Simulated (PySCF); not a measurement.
BH₄N. Atoms are numbered in the order given.

```xyz
6

B      0.0000     0.0000    -0.7773
N      0.0000     0.0000     0.6103
H      0.0000    -1.0429    -1.3562
H      0.0000     1.0429    -1.3562
H      0.0000     0.8414     1.1633
H      0.0000    -0.8414     1.1633
```

Geometry optimised at B3LYP-D3(BJ)/def2-TZVP.

Computed with HF/def2-TZVPD run with PySCF.

Mulliken values depend strongly on the basis, most of all with diffuse functions as here. ESP charges are fitted to the potential on shells at 1.4 to 2.0 van der Waals radii. Atomic charges (e):

| atom | ESP fit | IAO | Mulliken | meta-Löwdin |
|---|---|---|---|---|
| B1 | 0.46 | [?] | 0.06 | 0.06 |
| N2 | -0.99 | [?] | -0.39 | -0.47 |
| H3 | -0.14 | [?] | -0.01 | -0.03 |
| H4 | -0.14 | [?] | -0.01 | -0.03 |
| H5 | 0.40 | [?] | 0.18 | 0.24 |
| H6 | 0.40 | [?] | 0.18 | 0.24 |

### Question
Some entries are withheld; supply them. (An estimate is asked for; the answer gives what the named calculation found.)

### Answer

- B1, IAO: 0.12
- N2, IAO: -0.60
- H3, IAO: -0.04
- H4, IAO: -0.04
- H5, IAO: 0.27
- H6, IAO: 0.27
